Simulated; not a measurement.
These are the eigenvalues of the occupied orbitals of an atom or ion with whole-number occupations (eV). Calculated with a radial shooting solver on a logarithmic mesh with Libxc functionals: Dirac Kohn-Sham, BLYP, spin-unpolarised, spherical densities, finite nucleus; Fermi nuclear charge, rms radius of each element as measured or else 0.836 A^(1/3) + 0.57 fm.

1s1/2: -128379.5
2s1/2: -24382.37
2p1/2: -23577.77
2p3/2: -18837.64
3s1/2: -6247.057
3p1/2: -5873.133
3p3/2: -4768.805
3d3/2: -4173.621
3d5/2: -3955.080
4s1/2: -1638.846
4p1/2: -1466.707
4p3/2: -1172.605
4d3/2: -898.1648
4d5/2: -844.8720
4f5/2: -483.4746
4f7/2: -469.0856
5s1/2: -379.0973
5p1/2: -309.7936
5p3/2: -236.4495
5d3/2: -134.4730
5d5/2: -123.5174
6s1/2: -63.1610
6p1/2: -42.5759
6p3/2: -30.5984
5f5/2: -14.9297
5f7/2: -13.5253
7s1/2: -10.4275

Which element is it, and in what charge state? The configuration may be excited. Open shells, if any, are shared by 2j + 1.

Answer. Z = 96, curium, charge +1: Cm+ in [Rn] 5f7 7s2. The list shows which subshells hold electrons but not how many an open one holds; the 1s level, -4717.9 hartree, gives Z - s = 97.1 by -(Z - s)^2/2, which with screening and relativity narrows Z to a few neighbours, and the depths of the outer levels then fix element, charge and occupations together.

The run behind this took 0.29 s on one thread (processor not recorded).
